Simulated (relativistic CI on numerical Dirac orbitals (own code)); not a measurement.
**Electric-dipole lines of Fl11+**

Method of calculation: Dirac-Coulomb-Breit CI, separate exchange-only KLI orbitals for each configuration, QED by a radiative potential, unscaled Slater integrals (own radial code, finite nucleus).

Configurations in the expansion (outside the closed core [Xe] 4f14 5d10 6s2): 5f¹⁴6p⁶6d³, 5f¹⁴6p⁶6d²7s, 5f¹⁴6p⁶6d²6f, 5f¹⁴6p⁶6d²7p, 5f¹⁴6p⁵6d⁴, 5f¹⁴6p⁶6d7s7p, 5f¹⁴6p⁶6d6f7s, 5f¹⁴6p⁶6d²6g, 5f¹⁴6p⁶6d²7d, 5f¹⁴6p⁶6d²5g, 5f¹⁴6p⁶6d²8s, 5f¹⁴6p⁵6d³6f, 5f¹⁴6p⁶6d5g7p, 5f¹⁴6p⁶6d²8p, 5f¹⁴6p⁵6d³7s, 5f¹³6p⁶6d⁴, 5f¹⁴6p⁶6d5g6f, 5f¹⁴6p⁶6d²7f, 5f¹³6p⁶6d³5g, 5f¹⁴6p⁶6d²9s, 5f¹⁴6p⁶6d6g7p, 5f¹³6p⁶6d³7s, 5f¹⁴6p⁶6d²9p, 5f¹⁴6p⁶6d7s², 5f¹⁴6p⁶6f7s², 5f¹⁴6p⁶7s²7p, 5f¹⁴6p⁶6g7s², 5f¹⁴6p⁶7s²7d, 5f¹⁴6p⁶6d6f², 5f¹⁴6p⁶6f²7s, 5f¹⁴6p⁶6f³, 5f¹⁴6p⁶6f²7p, 5f¹⁴6p⁶6f²6g, 5f¹⁴6p⁶6f²7d, 5f¹⁴6p⁶6d5g², 5f¹⁴6p⁶5g²7s, 5f¹⁴6p⁶5g²6f, 5f¹⁴6p⁶5g²7p, 5f¹⁴6p⁶5g²6g, 5f¹⁴6p⁶5g²7d, 5f¹⁴6p⁶6d7p², 5f¹⁴6p⁶7s7p², 5f¹⁴6p⁶6f7p², 5f¹⁴6p⁶7p³, 5f¹⁴6p⁶6g7p², 5f¹⁴6p⁶7p²7d, 5f¹⁴6p⁶6d5g7s, 5f¹⁴6p⁶5g7s², 5f¹⁴6p⁶5g6f7s, 5f¹⁴6p⁶5g7s7p, 5f¹⁴6p⁶5g6g7s, 5f¹⁴6p⁶5g7s7d, 5f¹⁴6p⁶6d6f7p, 5f¹⁴6p⁶6f7s7p, 5f¹⁴6p⁶6f6g7p, 5f¹⁴6p⁶6f7p7d, 5f¹⁴6p⁶6d6g7s, 5f¹⁴6p⁶6f6g7s, 5f¹⁴6p⁶6g7s7p, 5f¹⁴6p⁶6g²7s, 5f¹⁴6p⁶6g7s7d, 5f¹⁴6p⁶6d6g², 5f¹⁴6p⁶6f6g², 5f¹⁴6p⁶6g²7p, 5f¹⁴6p⁶6g³, 5f¹⁴6p⁶6g²7d. Double excitations out of closed p, d and f shells are left out; levels of such configurations are missing from the list, as are those of other unlisted configurations, and high levels can miss mixing partners. These lack a partner that the ground configuration has and come out too high: 5f¹⁴6p⁶6d²5g, 5f¹⁴6p⁶6d²8s, 5f¹⁴6p⁵6d³6f, 5f¹⁴6p⁶6d²8p, 5f¹⁴6p⁵6d³7s.

```csv
λ vac (Å),Lower,Upper,A (s⁻¹),log gf,S velocity/length
150.30,5f¹⁴6p⁶6d³ ⁴F3/2 [1],5f¹⁴6p⁵6d³7s ⁴G°5/2 [280],2.34e+11,0.68,0.62
150.43,5f¹⁴6p⁶6d³ ²H9/2 [5],5f¹⁴6p⁵6d³7s ⁴G°11/2 [380],9.33e+10,0.58,0.64
151.19,5f¹⁴6p⁶6d³ ²H9/2 [5],5f¹⁴6p⁵6d³7s ²H°11/2 [372],1.43e+11,0.77,0.66
151.19,5f¹⁴6p⁶6d³ ⁴F5/2 [2],5f¹⁴6p⁵6d³7s ⁴G°7/2 [339],1.57e+11,0.63,0.64
151.76,5f¹⁴6p⁶6d³ ⁴F5/2 [2],5f¹⁴6p⁵6d³7s ⁴F°5/2 [332],1.35e+11,0.45,0.62
166.96,5f¹⁴6p⁶6d³ ⁴F5/2 [2],5f¹⁴6p⁵6d³7s ⁶F°5/2 [245],1.15e+11,0.46,0.53
168.39,5f¹⁴6p⁶6d³ ⁴P3/2 [3],5f¹⁴6p⁵6d⁴ ⁴D°3/2 [251],2.26e+11,0.58,0.56
168.68,5f¹⁴6p⁶6d³ ⁴F3/2 [1],5f¹⁴6p⁵6d⁴ ²D°3/2 [191],2.90e+11,0.70,0.54
169.22,5f¹⁴6p⁶6d³ ⁴F3/2 [1],5f¹⁴6p⁵6d⁴ ²F°5/2 [190],2.18e+11,0.75,0.56
169.75,5f¹⁴6p⁶6d³ ²G7/2 [4],5f¹⁴6p⁵6d⁴ ²H°9/2 [248],1.87e+11,0.91,0.56
169.85,5f¹⁴6p⁶6d³ ⁴P3/2 [3],5f¹⁴6p⁵6d⁴ ²D°5/2 [242],1.25e+11,0.51,0.53
170.06,5f¹⁴6p⁶6d³ ²H9/2 [5],5f¹⁴6p⁵6d⁴ ²H°9/2 [248],2.17e+11,0.97,0.51
170.25,5f¹⁴6p⁶6d³ ⁴F3/2 [1],5f¹⁴6p⁵6d⁴ ²F°5/2 [184],1.61e+11,0.62,0.56
170.65,5f¹⁴6p⁶6d³ ²G7/2 [4],5f¹⁴6p⁵6d⁴ ²F°7/2 [244],1.02e+11,0.55,0.53
171.01,5f¹⁴6p⁶6d³ ⁴F9/2 [9],5f¹⁴6p⁵6d⁴ ²H°11/2 [301],1.09e+11,0.76,0.57
171.41,5f¹⁴6p⁶6d³ ²G7/2 [4],5f¹⁴6p⁵6d⁴ ²F°7/2 [240],9.57e+10,0.53,0.55
173.27,5f¹⁴6p⁶6d³ ⁴F9/2 [9],5f¹⁴6p⁵6d⁴ ²H°9/2 [289],1.51e+11,0.83,0.52
173.53,5f¹⁴6p⁶6d³ ²H9/2 [5],5f¹⁴6p⁶6d²6f ²I°11/2 [233],3.34e+11,1.26,0.60
174.23,5f¹⁴6p⁶6d³ ²H11/2 [12],5f¹⁴6p⁵6d⁴ ²H°11/2 [301],2.33e+11,1.10,0.49
174.30,5f¹⁴6p⁶6d³ ⁴P5/2 [7],5f¹⁴6p⁵6d⁴ ²F°7/2 [259],1.29e+11,0.67,0.57
175.79,5f¹⁴6p⁶6d³ ²F7/2 [15],5f¹⁴6p⁵6d⁴ ²G°9/2 [306],1.57e+11,0.86,0.50
175.98,5f¹⁴6p⁶6d³ ²H9/2 [5],5f¹⁴6p⁵6d⁴ ²F°7/2 [225],1.09e+11,0.61,0.55
176.52,5f¹⁴6p⁶6d³ ²G7/2 [4],5f¹⁴6p⁶6d²6f ²G°9/2 [222],9.35e+10,0.64,0.60
178.02,5f¹⁴6p⁶6d³ ²G7/2 [4],5f¹⁴6p⁶6d²6f ⁴F°9/2 [215],7.72e+10,0.56,0.61
179.84,5f¹⁴6p⁶6d³ ²G9/2 [17],5f¹⁴6p⁵6d⁴ ²G°9/2 [331],2.11e+11,1.01,0.53
179.91,5f¹⁴6p⁶6d³ ⁴F5/2 [2],5f¹⁴6p⁵6d⁴ ²F°7/2 [193],6.81e+10,0.42,0.59
180.55,5f¹⁴6p⁶6d³ ²H11/2 [12],5f¹⁴6p⁶6d²6f ²I°13/2 [268],3.54e+11,1.38,0.67
184.61,5f¹⁴6p⁶6d³ ⁴F9/2 [9],5f¹⁴6p⁵6d⁴ ²H°11/2 [241],9.10e+10,0.75,0.64
185.29,5f¹⁴6p⁶6d³ ⁴F9/2 [9],5f¹⁴6p⁵6d⁴ ⁴G°11/2 [237],8.33e+10,0.71,0.65
190.56,5f¹⁴6p⁶6d³ ²G9/2 [17],5f¹⁴6p⁶6d²6f ²H°11/2 [282],2.01e+11,1.12,0.68
```

Terms are leading LS components. Brackets give the number of a level in order of energy, since labels repeat. The list gives strong lines, with weight on those to low levels, among the lowest 400 of 9279 levels, so that lines to higher ones, which can be the strongest, are missing. Levels whose partners in the same complex of configurations lie outside the list can be far off, and so can their lines. Rates are taken at the computed energies, electric ones in the length gauge. A velocity-to-length ratio far from 1 marks an uncertain rate.

At this charge energies of transitions that change n are usually good to better than 1 %, and those within a shell (Δn = 0) to a few per cent. Terms inside the open d or f shell come out 10 to 20 % too wide with unscaled integrals. Levels and lines within the n = 5 or 6 shells can be off by up to 10 % or somewhat more, and those that change n by about 2 %, since core polarisation is missing.

LS names give the leading component of a level, which can be under half, so a name can repeat, a term be missing and a line seem to break the LS rules.

Run time: the calculation behind this took 20 s (wall time) on one thread of AMD EPYC 7R43 (Zen 3). The host was shared, so the time is rough.
